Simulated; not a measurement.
# Nudged elastic band run: BBrH6N2

input.yaml

```yaml
crystal:
  periodic: [false, false, false]
  atoms:
    - { symbol: B, position_ang: [0.264367, -0.049069, -0.28623] }
    - { symbol: H, position_ang: [0.506164, 0.072726, 0.900305] }
    - { symbol: "N", position_ang: [1.322278, -0.446391, -1.126726] }
    - { symbol: H, position_ang: [2.248526, -0.631393, -0.770137] }
    - { symbol: H, position_ang: [1.238049, -0.578813, -2.126672] }
    - { symbol: "N", position_ang: [-1.043556, 0.22, -0.728838] }
    - { symbol: H, position_ang: [-1.772994, 0.525418, -0.099116] }
    - { symbol: H, position_ang: [-1.338491, 0.157655, -1.695046] }
    - { symbol: Br, position_ang: [-1.415894, 2.287005, 2.429151] }
    - { symbol: H, position_ang: [-0.415451, 1.504163, 1.772509] }
basis:
  gaussian: { orbitals: def2-SVP }
hamiltonian:
  xc: cam_b3lyp
neb:
  order_check: false
  images: 9
  f_tol: 0.03
  max_iterations: 60
  final_atoms:
    - { symbol: B, position_ang: [-0.26195129, 0.55279291, -0.82233723] }
    - { symbol: H, position_ang: [0.89484055, 0.33787078, 3.52967972] }
    - { symbol: "N", position_ang: [1.01252175, 0.01298148, -1.05105757] }
    - { symbol: H, position_ang: [1.17114863, -0.82474653, -1.59465425] }
    - { symbol: H, position_ang: [1.84991894, 0.43032594, -0.67074849] }
    - { symbol: "N", position_ang: [-1.46624964, 0.02451819, -1.31162434] }
    - { symbol: H, position_ang: [-1.51789546, -0.81174152, -1.87761826] }
    - { symbol: H, position_ang: [-2.35998655, 0.45023862, -1.11210333] }
    - { symbol: Br, position_ang: [-0.36956701, 2.18101915, 0.26844525] }
    - { symbol: H, position_ang: [0.64021809, 0.70804199, 2.91121851] }
  initial_path:
    images:
      - { positions_ang: [[0.264367, -0.049069, -0.28623], [0.506164, 0.072726, 0.900305], [1.322278, -0.446391, -1.126726], [2.248526, -0.631393, -0.770137], [1.238049, -0.578813, -2.126672], [-1.043556, 0.22, -0.728838], [-1.772994, 0.525418, -0.099116], [-1.338491, 0.157655, -1.695046], [-1.415894, 2.287005, 2.429151], [-0.415451, 1.504163, 1.772509]] }
      - { positions_ang: [[0.21254742, -0.03717657, -0.22578189], [0.42972262, 0.07964626, 1.02991745], [1.31450138, -0.37306193, -1.07261075], [2.13987091, -0.71023728, -0.83251889], [1.33756966, -0.30215468, -1.94667785], [-1.11330789, 0.17659368, -0.71389762], [-1.83290788, 0.26341263, -0.16979986], [-1.40436777, 0.28321787, -1.61884236], [-1.16722148, 2.28195315, 2.06911003], [-0.32340896, 1.39910788, 1.75030174]] }
      - { positions_ang: [[0.16072783, -0.02528413, -0.16533377], [0.35328124, 0.08656651, 1.15952989], [1.30672477, -0.29973286, -1.01849551], [2.03121582, -0.78908156, -0.89490077], [1.43709032, -0.02549637, -1.7666837], [-1.18305979, 0.13318736, -0.69895725], [-1.89282177, 0.00140726, -0.24048371], [-1.47024455, 0.40878073, -1.54263873], [-0.91854896, 2.27690129, 1.70906906], [-0.23136692, 1.29405276, 1.72809448]] }
      - { positions_ang: [[0.10890825, -0.0133917, -0.10488566], [0.27683986, 0.09348677, 1.28914234], [1.29894815, -0.22640378, -0.96438026], [1.92256073, -0.86792584, -0.95728266], [1.53661097, 0.25116195, -1.58668955], [-1.25281168, 0.08978105, -0.68401687], [-1.95273565, -0.26059811, -0.31116757], [-1.53612132, 0.5343436, -1.46643509], [-0.66987644, 2.27184944, 1.34902809], [-0.13932488, 1.18899764, 1.70588722]] }
      - { positions_ang: [[0.05708867, -0.00149927, -0.04443754], [0.20039849, 0.10040703, 1.41875478], [1.29117153, -0.15307471, -0.91026501], [1.81390564, -0.94677012, -1.01966454], [1.63613163, 0.52782027, -1.4066954], [-1.32256357, 0.04637473, -0.6690765], [-2.01264954, -0.52260348, -0.38185142], [-1.6019981, 0.65990646, -1.39023145], [-0.42120391, 2.26679758, 0.98898712], [-0.04728284, 1.08394251, 1.68367997]] }
      - { positions_ang: [[0.00526909, 0.01039317, 0.01601057], [0.12395711, 0.10732728, 1.54836723], [1.28339491, -0.07974564, -0.85614977], [1.70525056, -1.02561441, -1.08204643], [1.73565229, 0.80447859, -1.22670125], [-1.39231546, 0.00296841, -0.65413612], [-2.07256342, -0.78460885, -0.45253528], [-1.66787487, 0.78546933, -1.31402782], [-0.17253139, 2.26174573, 0.62894615], [0.0447592, 0.97888739, 1.66147271]] }
      - { positions_ang: [[-0.04817499, 0.11887311, -0.15165899], [0.2781338, 0.15343598, 1.94462973], [1.22922028, -0.06120021, -0.89513133], [1.59843017, -0.98544083, -1.18456799], [1.75850562, 0.72964806, -1.1155107], [-1.4071023, 0.00727837, -0.78563376], [-1.96162983, -0.79003539, -0.73755187], [-1.80629721, 0.71842319, -1.27364292], [-0.21193852, 2.24560041, 0.55684597], [0.16385098, 0.92471831, 1.91142187]] }
      - { positions_ang: [[-0.10161906, 0.22735306, -0.31932855], [0.43231048, 0.19954468, 2.34089223], [1.17504565, -0.04265479, -0.93411289], [1.49160979, -0.94526726, -1.28708956], [1.78135895, 0.65481753, -1.00432014], [-1.42188914, 0.01158832, -0.91713141], [-1.85069624, -0.79546192, -1.02256847], [-1.94471954, 0.65137705, -1.23325802], [-0.25134564, 2.2294551, 0.48474579], [0.28294275, 0.87054923, 2.16137103]] }
      - { positions_ang: [[-0.15506314, 0.33583301, -0.48699811], [0.58648717, 0.24565338, 2.73715473], [1.12087101, -0.02410937, -0.97309445], [1.3847894, -0.90509368, -1.38961112], [1.80421228, 0.579987, -0.89312959], [-1.43667597, 0.01589828, -1.04862905], [-1.73976264, -0.80088845, -1.30758507], [-2.08314188, 0.5843309, -1.19287313], [-0.29075277, 2.21330978, 0.41264561], [0.40203453, 0.81638015, 2.41132019]] }
      - { positions_ang: [[-0.20850722, 0.44431296, -0.65466767], [0.74066386, 0.29176208, 3.13341722], [1.06669638, -0.00556395, -1.01207601], [1.27796902, -0.86492011, -1.49213269], [1.82706561, 0.50515647, -0.78193904], [-1.45146281, 0.02020823, -1.1801267], [-1.62882905, -0.80631499, -1.59260166], [-2.22156421, 0.51728476, -1.15248823], [-0.33015989, 2.19716447, 0.34054543], [0.52112631, 0.76221107, 2.66126935]] }
      - { positions_ang: [[-0.26195129, 0.55279291, -0.82233723], [0.89484055, 0.33787078, 3.52967972], [1.01252175, 0.01298148, -1.05105757], [1.17114863, -0.82474653, -1.59465425], [1.84991894, 0.43032594, -0.67074849], [-1.46624964, 0.02451819, -1.31162434], [-1.51789546, -0.81174152, -1.87761826], [-2.35998655, 0.45023862, -1.11210333], [-0.36956701, 2.18101915, 0.26844525], [0.64021809, 0.70804199, 2.91121851]] }
```

Launched with:

```bash
$ dft run input.yaml --threads 4 --pin off --max-ram 5120MiB --backend cpu --events-out ev --progress --plain --runs-dir out
```

Output, in part (warnings, iteration lines):

```
NEB end point (image 0): max|allowed force component| = 1.886e-2 eV/Å (the criterion of neb.relax_end_points is 1.000e-2)
NEB end point (image 10): max|allowed force component| = 1.631e-2 eV/Å (the criterion of neb.relax_end_points is 1.000e-2)
NEB iter   1: max|band force component| = 1.728e1 eV/Å  barrier→ = 5.7260 eV  barrier← = 6.1503 eV  Δτ_max = 0.2000 Å  (295 SCF iters)
NEB iter   2: max|band force component| = 3.315e0 eV/Å  barrier→ = 2.5000 eV  barrier← = 2.9243 eV  Δτ_max = 0.2000 Å  (296 SCF iters)
NEB iter   3: max|band force component| = 1.780e0 eV/Å  barrier→ = 1.9613 eV  barrier← = 2.3856 eV  Δτ_max = 0.1994 Å  (272 SCF iters)
NEB iter   4: max|band force component| = 9.868e-1 eV/Å  barrier→ = 1.7496 eV  barrier← = 2.1739 eV  Δτ_max = 0.2000 Å  (264 SCF iters)
NEB iter   5: max|band force component| = 1.774e0 eV/Å  barrier→ = 1.5224 eV  barrier← = 1.9467 eV  Δτ_max = 0.1012 Å  (272 SCF iters)
NEB iter   6: max|band force component| = 7.787e-1 eV/Å  barrier→ = 1.4709 eV  barrier← = 1.8951 eV  Δτ_max = 0.2000 Å  (271 SCF iters)
NEB iter   7: max|band force component| = 9.838e-1 eV/Å  barrier→ = 1.4975 eV  barrier← = 1.9218 eV  Δτ_max = 0.1005 Å  (276 SCF iters)
NEB iter   8: max|band force component| = 8.122e-1 eV/Å  barrier→ = 1.5598 eV  barrier← = 1.9841 eV  Δτ_max = 0.1008 Å  (275 SCF iters)
NEB iter   9: max|band force component| = 5.751e-1 eV/Å  barrier→ = 1.5824 eV  barrier← = 2.0067 eV  Δτ_max = 0.1056 Å  (275 SCF iters)
NEB iter  10: max|band force component| = 7.621e-1 eV/Å  barrier→ = 1.4792 eV  barrier← = 1.9035 eV  Δτ_max = 0.0506 Å  (269 SCF iters)
NEB iter  11: max|band force component| = 8.599e-1 eV/Å  barrier→ = 1.3719 eV  barrier← = 1.7962 eV  Δτ_max = 0.0251 Å  (271 SCF iters)
NEB iter  12: max|band force component| = 8.291e-1 eV/Å  barrier→ = 1.3322 eV  barrier← = 1.7565 eV  Δτ_max = 0.0252 Å  (265 SCF iters)
NEB iter  13: max|band force component| = 8.732e-1 eV/Å  barrier→ = 1.2920 eV  barrier← = 1.7163 eV  Δτ_max = 0.0500 Å  (267 SCF iters)
NEB iter  14: max|band force component| = 1.059e0 eV/Å  barrier→ = 1.2326 eV  barrier← = 1.6569 eV  Δτ_max = 0.1000 Å  (265 SCF iters)
NEB iter  15: max|band force component| = 1.259e0 eV/Å  barrier→ = 1.0413 eV  barrier← = 1.4656 eV  Δτ_max = 0.1000 Å  (270 SCF iters)
NEB iter  16: max|band force component| = 1.487e0 eV/Å  barrier→ = 0.8534 eV  barrier← = 1.2777 eV  Δτ_max = 0.1987 Å  (267 SCF iters)
NEB iter  17: max|band force component| = 1.108e0 eV/Å  barrier→ = 0.7557 eV  barrier← = 1.1800 eV  Δτ_max = 0.2000 Å  (273 SCF iters)
NEB iter  18: max|band force component| = 6.113e-1 eV/Å  barrier→ = 1.0173 eV  barrier← = 1.4416 eV  Δτ_max = 0.2000 Å  (272 SCF iters)
NEB iter  19: max|band force component| = 1.116e0 eV/Å  barrier→ = 1.5546 eV  barrier← = 1.9789 eV  Δτ_max = 0.1005 Å  (274 SCF iters)
NEB iter  20: max|band force component| = 1.079e0 eV/Å  barrier→ = 1.6009 eV  barrier← = 2.0252 eV  Δτ_max = 0.1006 Å  (265 SCF iters)
NEB iter  21: max|band force component| = 1.231e0 eV/Å  barrier→ = 1.7611 eV  barrier← = 2.1854 eV  Δτ_max = 0.0501 Å  (265 SCF iters)
NEB iter  22: max|band force component| = 8.718e-1 eV/Å  barrier→ = 1.7360 eV  barrier← = 2.1603 eV  Δτ_max = 0.0502 Å  (275 SCF iters)
NEB iter  23: max|band force component| = 8.676e-1 eV/Å  barrier→ = 1.7205 eV  barrier← = 2.1448 eV  Δτ_max = 0.1002 Å  (275 SCF iters)
NEB iter  24: max|band force component| = 1.131e0 eV/Å  barrier→ = 1.6466 eV  barrier← = 2.0709 eV  Δτ_max = 0.2000 Å  (274 SCF iters)
NEB iter  25: max|band force component| = 1.470e0 eV/Å  barrier→ = 1.2742 eV  barrier← = 1.6985 eV  Δτ_max = 0.2000 Å  (290 SCF iters)
NEB iter  26: max|band force component| = 1.526e0 eV/Å  barrier→ = 0.8103 eV  barrier← = 1.2346 eV  Δτ_max = 0.2000 Å  (283 SCF iters)
NEB iter  27: max|band force component| = 1.763e0 eV/Å  barrier→ = 0.7107 eV  barrier← = 1.1350 eV  Δτ_max = 0.1002 Å  (279 SCF iters)
NEB iter  28: max|band force component| = 7.690e-1 eV/Å  barrier→ = 0.7477 eV  barrier← = 1.1720 eV  Δτ_max = 0.2000 Å  (284 SCF iters)
NEB iter  29: max|band force component| = 5.213e-1 eV/Å  barrier→ = 0.8140 eV  barrier← = 1.2383 eV  Δτ_max = 0.2000 Å  (270 SCF iters)
NEB iter  30: max|band force component| = 1.281e0 eV/Å  barrier→ = 0.7603 eV  barrier← = 1.1846 eV  Δτ_max = 0.1002 Å  (272 SCF iters)
NEB iter  31: max|band force component| = 4.432e-1 eV/Å  barrier→ = 0.7467 eV  barrier← = 1.1710 eV  CI = image 4  Δτ_max = 0.2000 Å  (275 SCF iters)
NEB iter  32: max|band force component| = 4.768e-1 eV/Å  barrier→ = 0.8390 eV  barrier← = 1.2633 eV  CI = image 4  Δτ_max = 0.0995 Å  (278 SCF iters)
NEB iter  33: max|band force component| = 5.249e-1 eV/Å  barrier→ = 0.8354 eV  barrier← = 1.2596 eV  CI = image 4  Δτ_max = 0.0503 Å  (274 SCF iters)
NEB iter  34: max|band force component| = 3.841e-1 eV/Å  barrier→ = 0.8313 eV  barrier← = 1.2556 eV  CI = image 4  Δτ_max = 0.0502 Å  (273 SCF iters)
NEB iter  35: max|band force component| = 9.410e-1 eV/Å  barrier→ = 0.8961 eV  barrier← = 1.3204 eV  CI = image 7  Δτ_max = 0.1008 Å  (266 SCF iters)
NEB iter  36: max|band force component| = 8.376e-1 eV/Å  barrier→ = 0.8692 eV  barrier← = 1.2935 eV  CI = image 7  Δτ_max = 0.2000 Å  (278 SCF iters)
NEB iter  37: max|band force component| = 8.378e-1 eV/Å  barrier→ = 0.8404 eV  barrier← = 1.2647 eV  CI = image 7  Δτ_max = 0.2000 Å  (273 SCF iters)
NEB iter  38: max|band force component| = 1.144e0 eV/Å  barrier→ = 0.8898 eV  barrier← = 1.3141 eV  CI = image 7  Δτ_max = 0.2000 Å  (271 SCF iters)
NEB iter  39: max|band force component| = 2.156e0 eV/Å  barrier→ = 1.6008 eV  barrier← = 2.0251 eV  CI = image 7  Δτ_max = 0.2000 Å  (273 SCF iters)
NEB iter  40: max|band force component| = 2.125e0 eV/Å  barrier→ = 1.6400 eV  barrier← = 2.0643 eV  CI = image 7  Δτ_max = 0.2000 Å  (279 SCF iters)
NEB iter  41: max|band force component| = 1.353e0 eV/Å  barrier→ = 1.5315 eV  barrier← = 1.9558 eV  CI = image 7  Δτ_max = 0.2000 Å  (282 SCF iters)
NEB iter  42: max|band force component| = 2.123e0 eV/Å  barrier→ = 1.7867 eV  barrier← = 2.2110 eV  CI = image 7  Δτ_max = 0.1009 Å  (292 SCF iters)
NEB iter  43: max|band force component| = 1.739e0 eV/Å  barrier→ = 1.6963 eV  barrier← = 2.1206 eV  CI = image 7  Δτ_max = 0.1999 Å  (285 SCF iters)
NEB iter  44: max|band force component| = 6.381e-1 eV/Å  barrier→ = 1.5687 eV  barrier← = 1.9930 eV  CI = image 7  Δτ_max = 0.1968 Å  (285 SCF iters)
NEB iter  45: max|band force component| = 3.964e-1 eV/Å  barrier→ = 1.5466 eV  barrier← = 1.9709 eV  CI = image 7  Δτ_max = 0.1965 Å  (281 SCF iters)
NEB iter  46: max|band force component| = 3.721e-1 eV/Å  barrier→ = 1.5467 eV  barrier← = 1.9710 eV  CI = image 7  Δτ_max = 0.1964 Å  (279 SCF iters)
NEB iter  47: max|band force component| = 4.460e-1 eV/Å  barrier→ = 1.5400 eV  barrier← = 1.9643 eV  CI = image 7  Δτ_max = 0.1016 Å  (271 SCF iters)
NEB iter  48: max|band force component| = 2.773e-1 eV/Å  barrier→ = 1.5380 eV  barrier← = 1.9623 eV  CI = image 7  Δτ_max = 0.1018 Å  (273 SCF iters)
NEB iter  49: max|band force component| = 2.545e-1 eV/Å  barrier→ = 1.5378 eV  barrier← = 1.9621 eV  CI = image 7  Δτ_max = 0.0503 Å  (283 SCF iters)
NEB iter  50: max|band force component| = 2.147e-1 eV/Å  barrier→ = 1.5318 eV  barrier← = 1.9561 eV  CI = image 7  Δτ_max = 0.1008 Å  (273 SCF iters)
NEB iter  51: max|band force component| = 1.346e-1 eV/Å  barrier→ = 1.5310 eV  barrier← = 1.9553 eV  CI = image 7  Δτ_max = 0.2000 Å  (276 SCF iters)
NEB iter  52: max|band force component| = 8.520e-2 eV/Å  barrier→ = 1.5307 eV  barrier← = 1.9550 eV  CI = image 7  Δτ_max = 0.2000 Å  (269 SCF iters)
NEB iter  53: max|band force component| = 1.429e-1 eV/Å  barrier→ = 1.5305 eV  barrier← = 1.9548 eV  CI = image 7  Δτ_max = 0.1017 Å  (259 SCF iters)
NEB iter  54: max|band force component| = 1.325e-1 eV/Å  barrier→ = 1.5303 eV  barrier← = 1.9546 eV  CI = image 7  Δτ_max = 0.1019 Å  (253 SCF iters)
NEB iter  55: max|band force component| = 1.698e-1 eV/Å  barrier→ = 1.5302 eV  barrier← = 1.9545 eV  CI = image 7  Δτ_max = 0.0505 Å  (255 SCF iters)
NEB iter  56: max|band force component| = 1.548e-1 eV/Å  barrier→ = 1.5302 eV  barrier← = 1.9545 eV  CI = image 7  Δτ_max = 0.0505 Å  (259 SCF iters)
NEB iter  57: max|band force component| = 9.778e-2 eV/Å  barrier→ = 1.5301 eV  barrier← = 1.9544 eV  CI = image 7  Δτ_max = 0.0506 Å  (246 SCF iters)
NEB iter  58: max|band force component| = 1.031e-1 eV/Å  barrier→ = 1.5301 eV  barrier← = 1.9544 eV  CI = image 7  Δτ_max = 0.0505 Å  (243 SCF iters)
NEB iter  59: max|band force component| = 1.049e-1 eV/Å  barrier→ = 1.5301 eV  barrier← = 1.9544 eV  CI = image 7  Δτ_max = 0.1019 Å  (234 SCF iters)
NEB iter  60: max|band force component| = 1.049e-1 eV/Å  barrier→ = 1.5301 eV  barrier← = 1.9544 eV  CI = image 7  Δτ_max = 0.2000 Å  (241 SCF iters)
Error: NEB band did not converge after 60 iterations: max|band force component| = 1.05e-1 eV/Å (threshold 3.0e-2); raise `neb.max_iterations` in a new run, which can start from the last band evaluated (`neb.initial_path`, with `crystal.atoms` and `neb.final_atoms` set to its first and last images), …
```

It did not converge within its limit. The band didn't meet its force threshold, so its energies are provisional: the largest band force was still 0.10 eV/Å, and over the last iterations the top stayed at 1.53 eV. Neighbouring images lie up to 3.0 Å apart, so the band is torn or far too coarse. Inner images lie below an end point, which means an intermediate or an end that isn't the lowest structure nearby. The orbitals stay closed-shell, which can raise the energy where a bond breaks towards radicals; this wasn't checked here.

Final band (atoms are numbered from 1 in the order of the input):

```json
{"image": "0", "path coordinate (Å)": "0.00", "energy (eV)": "0.00", "B1–H2 (Å)": "1.22", "Br9–H10 (Å)": "1.43", "B1–Br9 (Å)": "3.96"}
{"image": "1", "path coordinate (Å)": "2.98", "energy (eV)": "-0.16", "B1–H2 (Å)": "1.21", "Br9–H10 (Å)": "1.46", "B1–Br9 (Å)": "3.94"}
{"image": "2", "path coordinate (Å)": "5.95", "energy (eV)": "-0.17", "B1–H2 (Å)": "1.21", "Br9–H10 (Å)": "1.46", "B1–Br9 (Å)": "4.07"}
{"image": "3", "path coordinate (Å)": "8.93", "energy (eV)": "0.07", "B1–H2 (Å)": "1.21", "Br9–H10 (Å)": "1.42", "B1–Br9 (Å)": "5.09"}
{"image": "4", "path coordinate (Å)": "11.90", "energy (eV)": "-0.01", "B1–H2 (Å)": "1.21", "Br9–H10 (Å)": "1.43", "B1–Br9 (Å)": "5.00"}
{"image": "5", "path coordinate (Å)": "14.87", "energy (eV)": "0.06", "B1–H2 (Å)": "1.21", "Br9–H10 (Å)": "1.42", "B1–Br9 (Å)": "4.82"}
{"image": "6", "path coordinate (Å)": "17.84", "energy (eV)": "0.00", "B1–H2 (Å)": "1.22", "Br9–H10 (Å)": "1.43", "B1–Br9 (Å)": "3.93"}
{"image": "7", "path coordinate (Å)": "20.81", "energy (eV)": "1.53", "B1–H2 (Å)": "1.41", "Br9–H10 (Å)": "1.90", "B1–Br9 (Å)": "2.49"}
{"image": "8", "path coordinate (Å)": "23.57", "energy (eV)": "-0.42", "B1–H2 (Å)": "3.83", "Br9–H10 (Å)": "3.13", "B1–Br9 (Å)": "1.96"}
{"image": "9", "path coordinate (Å)": "26.34", "energy (eV)": "-0.41", "B1–H2 (Å)": "3.66", "Br9–H10 (Å)": "3.61", "B1–Br9 (Å)": "1.96"}
{"image": "10", "path coordinate (Å)": "29.10", "energy (eV)": "-0.42", "B1–H2 (Å)": "4.51", "Br9–H10 (Å)": "3.19", "B1–Br9 (Å)": "1.96"}
```

Time of the run: 14 min on 4 threads of Arm Neoverse V1, with other jobs on the host, peak memory 0.31 GiB.
